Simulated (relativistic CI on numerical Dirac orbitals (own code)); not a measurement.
# Radial parameters of Hs XC

These numbers are calculated, not measured: Dirac-Coulomb-Breit CI, separate exchange-only KLI orbitals for each configuration, model QED (radiative potential, 1s self-energy scaled to tabulated hydrogen-like ionisation energies), unscaled Slater integrals (own radial code, finite nucleus).

Slater integrals F^k, G^k are unscaled and averaged over j, outside the closed core [Ne]; ζ comes from projecting the Hamiltonian with its Breit term on Σ l·s of the shell.

- 3s2 3p6 3d: ζ(3d) = 1.4292e+06 cm⁻¹; <r>(3d) = 0.1045, <r^2>(3d) = 0.01264 (bohr units).
- 3s2 3p5 3d2: ζ(3p) = 1.2702e+07, F^2(3d,3d) = 977210, F^4(3d,3d) = 631670, F^2(3p,3d) = 850700, G^1(3p,3d) = 900660, G^3(3p,3d) = 599380, ζ(3d) = 1.4231e+06 cm⁻¹; <r>(3p) = 0.1134, <r^2>(3p) = 0.01511, <r>(3d) = 0.1046, <r^2>(3d) = 0.01265 (bohr units).
- 3s 3p6 3d2: F^2(3d,3d) = 977130, F^4(3d,3d) = 631610, G^2(3s,3d) = 763210, ζ(3d) = 1.4283e+06 cm⁻¹; <r>(3s) = 0.1089, <r^2>(3s) = 0.01373, <r>(3d) = 0.1046, <r^2>(3d) = 0.01265 (bohr units).

Problem. Give the Racah parameters of the d shell in 3s2 3p5 3d2.

Solution. B = F²/49 − 5F⁴/441 = 12781 cm⁻¹ and C = 35F⁴/441 = 50132 cm⁻¹.

Averages of the first 10 configurations, taken without configuration mixing, which lowers the lowest level and can move excited configurations by several eV; other configurations of the list can lie among them:

| Configuration | Parity | States | Average energy above the lowest level (eV) |
| --- | --- | --- | --- |
| 3s2 3p6 3d | even | 10 | 267.5 |
| 3s2 3p5 3d2 | odd | 270 | 1765.4 |
| 3s 3p6 3d2 | even | 90 | 3749.0 |
| 3s2 3p6 4s | even | 2 | 4883.0 |
| 3s2 3p6 4p | odd | 6 | 5654.4 |
| 3s2 3p6 4d | even | 10 | 6262.9 |
| 3s2 3p5 3d 4s | odd | 120 | 6366.3 |
| 3s2 3p6 4f | odd | 14 | 6536.0 |
| 3s2 3p5 3d 4p | even | 360 | 7138.3 |
| 3p6 3d3 | even | 120 | 7249.9 |

Timing: the calculation behind this took 0.49 s of wall time on one thread of Arm Neoverse V2. The host was shared with other jobs.
